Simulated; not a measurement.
# Relaxing a trial structure of CHFGeSi

The starting geometry of this gas-phase singlet was optimised with GFN2-xTB.

```
atom    x (Å)    y (Å)    z (Å)
   C  -0.2185  -1.3243   0.3060
   F  -2.1480  -0.7750   2.0720
  Ge   0.1066  -2.4831  -1.0498
  Si  -1.9221  -1.8799   0.8425
   H   0.2535  -0.4965   0.8173
```

Task: Predict what it relaxes into with B3LYP/6-31G*.

Result: It keeps its bonds.

The energy falls by 0.13 eV over 9 steps:

```
step  E − E(last) (eV)
   1             0.129
   2             0.094
   3             0.032
   4             0.016
   5             0.004
   6             0.000
   7             0.000
   8             0.000
   9             0.000
```

Final geometry (Å):

| atom | x (Å) | y (Å) | z (Å) |
| --- | --- | --- | --- |
| C | -0.3640 | -1.4758 | 0.2460 |
| F | -2.0849 | -0.6660 | 2.1421 |
| Ge | 0.4214 | -2.3520 | -1.1195 |
| Si | -2.0554 | -1.8227 | 0.9820 |
| H | 0.1544 | -0.6424 | 0.7375 |

The end wasn't checked by frequencies. Run with an electronic-structure code, 34 s on 1 thread of AMD EPYC 7R43 64-Core Processor (Zen 3), on a shared host.
